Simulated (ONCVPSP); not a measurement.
# Hardness and transferability of assorted potentials

Generated with ld1.x 7.5 (TM, RRKJ, ultrasoft, PAW), atompaw 4.2 or ONCVPSP 4.0.1. The cutoff is in Ry: for ld1.x and atompaw files where the sum of valence levels is converged to 10 mRy in a Bessel basis, for ONCV files where the hardest occupied wave has 1 mHa per electron of residual kinetic energy. The error is the largest all-electron minus pseudo excitation energy over each file’s own test configurations (ionisations up to +4, promotions, holes and added fractions of an electron), all of which were solved. The labels leave out finer settings (local radius, basis sizes, second energies), which also bear on the numbers. Spin-polarised tests are not counted. The rows are a selection from randomly drawn settings: files with unsolved tests, undetermined cutoffs or missed reference levels are left out.

A true bound ghost makes a file unfit for plane-wave use even where its test errors are small: the radial tests pick states by their node count and pass the ghost by.

```tsv
element	potential	cutoff (Ry)	largest error (meV)	bound ghosts
Cr	ONCV, PBEsol, scalar-relativistic, rc 1.30/1.00/1.45 (spd), local smoothed, core correction no, reference 3s2 3p6 3d5, qcut 9.2/9.1/8.7, projectors 2/3/2	70	+101	none
Sr	ONCV, PBE, scalar-relativistic, rc 1.85/2.20/1.85 (spd), local d, core correction yes, reference 4s2 4p6 5s2, qcut 5.4/7.9/4.6, projectors 2/2/0	22	-9.4	p
La	ONCV, LDA (Perdew-Zunger), fully relativistic, rc 2.90/2.00/3.05/2.00 (spdf), local f, core correction no, reference 5s2 5p6 5d2 6s1, qcut 3.1/3.3/3.5/6.2, projectors 3/2/2/0	60	+9.4	none
Hg	ONCV, revPBE, scalar-relativistic, rc 1.25/1.35/1.30 (spd), local smoothed, core correction no, reference 5s2 5p6 5d10, qcut 8.8/13/8.8, projectors 3/2/2	103	-186	s
Po	ONCV, LDA (Perdew-Wang 92), scalar-relativistic, rc 1.45/3.32/1.45 (spd), local s, core correction yes, reference 5d10 6s2 6p3.5, qcut 4/3.9/12.1, projectors 0/2/2	145	-50	none
Cf	ONCV, LDA (Perdew-Wang 92), scalar-relativistic, rc 2.25/1.55/3.85/1.60 (spdf), local smoothed, core correction yes, reference 5f9 6s2 6p6 6d1 7s2, qcut 6.6/4.3/4.8/12.2, projectors 2/2/2/1	105	-182	none
```

Problem. Fill in the row for Cs: ONCV, LDA (Perdew-Wang 92), scalar-relativistic, rc 2.90/2.30/2.65 (spd), local smoothed, core correction no, reference 5s2 5p6 6s1, qcut 3.8/3.6/3.1, projectors 2/2/2.

Solution. cutoff 8 Ry, largest error -1.3 meV, bound ghosts: none.

Time and hardware: 7 timed runs behind this took 4.2 to 7.1 s of wall time each (median 4.5 s), on one thread (processor not recorded).
